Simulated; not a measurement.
A structure relaxed at r2SCAN-D4/def2-SVP, charge 0, quartet:

```xyz
19

Er    0.000    0.017   -0.032
N     1.976    1.149    0.479
C     2.653    0.014    0.584
N     2.005   -1.117    0.345
H     2.511    1.983    0.696
H     3.727    0.011    0.872
H     2.568   -1.956    0.440
N    -1.203    1.602   -1.249
C    -0.936    0.995   -2.397
N    -0.179   -0.093   -2.356
H    -1.787    2.427   -1.331
H    -1.334    1.383   -3.359
H    -0.008   -0.526   -3.256
N    -1.082    0.132    2.033
C    -1.718   -1.011    1.814
N    -1.511   -1.623    0.656
H    -1.282    0.561    2.930
H    -2.400   -1.443    2.578
H    -2.002   -2.505    0.552
```

(1) Give its formula, name or SMILES.

(2) Summarise the bond lengths by kind (pairs closer than 1.2 times the sum of covalent radii, bridged metal pairs left out).

## Answers

(1) Er(fmdH)3 (C3H9ErN6).

(2) 6 × C–N 1.33 Å; 6 × Er–N 2.33 Å; 6 × H–N 1.01 Å; 3 × C–H 1.11 Å. The metal has 6 neighbours: N 2.33 Å, N 2.33 Å, N 2.33 Å, N 2.33 Å, N 2.33 Å, N 2.33 Å.

In the def2 sets Er takes a core potential; there is no spin–orbit coupling. With an open 4f shell the SCF may have ended on a state above the lowest. The relaxation made no stability test and no search for a lower SCF solution. No other spin state of charge 0 was run.

Run time: the r2SCAN-D4/def2-SVP relaxation behind this (19 atoms in its input) took 23 min of wall time on 4 threads of Intel Xeon at 2.5 GHz. Command: `dft run in.yaml --threads 4 --pin off --events-out ev --progress --plain --max-ram 6963MiB`. The host was shared, and the program was a development build.
